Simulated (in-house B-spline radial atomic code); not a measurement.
Configurations of U⁸⁺, with energies counted from [Xe] 4f14 5d10 6s2 (6p1/2)2 (6p3/2)2. Computed with a B-spline radial code for spherical atoms: Dirac-Hartree-Fock, average of each configuration as written, Fermi nucleus of rms radius 5.8571 fm. Energies include first-order Breit, QED and recoil terms.

Occupations are held fixed; configurations that lie above the ionisation limit could autoionise.

```
                                                  configuration  E - E(ref) (eV)  highest orbital  its <r> (bohr)
                                    [Xe] 4f14 5d10 6s2 (6p3/2)4            25.61            6p3/2           1.616
                 [Xe] 4f14 5d10 6s2 (6p1/2)2 (6p3/2)1 (10d3/2)1           97.098           10d3/2           9.683
          [Xe] 4f14 (5d3/2)4 (5d5/2)5 6s2 (6p1/2)2 (6p3/2)2 7s1           136.19            7s1/2            2.51
     [Xe] 4f14 (5d3/2)3 (5d5/2)6 6s2 (6p1/2)1 (6p3/2)3 (6d5/2)1           146.28            6d5/2           1.923
                   [Xe] 4f14 (5d3/2)4 (5d5/2)5 6s2 (6p3/2)4 9s1           207.61            9s1/2           5.793
[Kr] 4d10 4f14 5s2 (5p1/2)2 (5p3/2)3 5d10 6s2 (6p3/2)4 (6f5/2)1           294.79            6f5/2            2.65
      [Kr] (4d3/2)3 (4d5/2)6 4f14 5s2 5p6 5d10 6s2 (6p3/2)4 9s1           901.66            9s1/2           5.775
```

Question: Order these further configurations by energy, lowest first.
A. [Xe] (4f5/2)6 (4f7/2)7 5d10 (5g7/2)1 6s2 (6p1/2)2 (6p3/2)2
B. [Xe] (4f5/2)5 (4f7/2)8 5d10 (5f7/2)1 6s2 (6p1/2)2 (6p3/2)2
C. [Xe] 4f14 (5d3/2)3 (5d5/2)6 6s2 (6p1/2)1 (6p3/2)3 (7f5/2)1
D. [Xe] 4f14 (5d3/2)3 (5d5/2)6 6s2 (6p3/2)4 (9f5/2)1
E. [Xe] 4f14 5d10 6s1 (6p3/2)4 (9d5/2)1

Answer: E (153.29 eV), C (196.41 eV), D (227.9 eV), B (400.11 eV), A (453.54 eV).

Question: How far above the reference does [Xe] 4f14 5d10 6s2 (6p1/2)1 (6p3/2)3 lie?

Answer: 12.201 eV; its least bound orbital is 6p3/2 with <r> = 1.617 bohr.

Question: How far above the reference does [Xe] (4f5/2)5 (4f7/2)8 5d10 6s2 (6p3/2)4 (10d5/2)1 lie?

Answer: 520.92 eV; its least bound orbital is 10d5/2 with <r> = 9.664 bohr.

Question: How far above the reference does [Kr] (4d3/2)4 (4d5/2)5 4f14 5s2 5p6 5d10 6s2 (6p1/2)1 (6p3/2)3 (8g7/2)1 lie?

Answer: 858.04 eV; its least bound orbital is 8g7/2 with <r> = 8.626 bohr.

Timing: 16 timed runs behind this needed 1.1 to 1.6 s of wall time each (median 1.3 s), on one thread (processor not recorded).
